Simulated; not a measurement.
Reactions of C$_{2}$H$_{4}$FNOSi, SMILES `C[SiH](F)N=C=O`.

Calculated with an electronic-structure code (gas phase, PBE0-D4/def2-TZVP geometries, no zero-point term in ΔE). CBS: MP2 limit from def2 TZ/QZ plus the TZ coupled-cluster correction, frozen cores. This one scheme is used for every species. Triplets are unrestricted, without spin–orbit coupling. For Ge, Se outer-core shells are correlated without core-valence functions, which leaves a few kJ/mol of doubt a bond. Scalar relativity is left out up to krypton. One conformer a species, not always the lowest.

(1) Order these by ΔE at CCSD(T)/CBS, lowest first. (Best estimate.)
A. `C[SiH](F)N=C=O` → `[CH2]` (triplet) + `O=C=N[SiH2]F`
B. `C[SiH](F)N=C=O` + `BO` → `BO[SiH](C)F` + `N=C=O`
C. `C[SiH](F)N=C=O` + `N[SiH](O)O` → `C[SiH](F)N[SiH](O)O` + `N=C=O`
D. `C[SiH](F)N=C=O` + H₂Se → `C[SiH](F)[SeH]` + `N=C=O`
E. `C[SiH](F)N=C=O` + `C#[C][GeH2][CH3]` → `[CH3][GeH2][C]#C[SiH](C)F` + `N=C=O`
F. `C[SiH](F)N=C=O` + H₂ → `O=C=N[SiH2]F` + CH₄

Largest T1 diagnostic: 0.018, for `N=C=O`.

Results:

(1) F (-10.6 kJ/mol), B (-0.1 kJ/mol), C (+26.0 kJ/mol), D (+38.1 kJ/mol), E (+63.1 kJ/mol), A (+492.5 kJ/mol).

Wall-clock times of runs on species here: PBE0-D4/def2-TZVP vibrational analysis (12 runs), 0.15 s to 5.2 min each. They ran on 2 to 4 threads of various AMD EPYC and Arm Neoverse processors (where recorded), plus one NVIDIA H100 GPU for one of the runs. Some shared hosts and GPUs; development build.
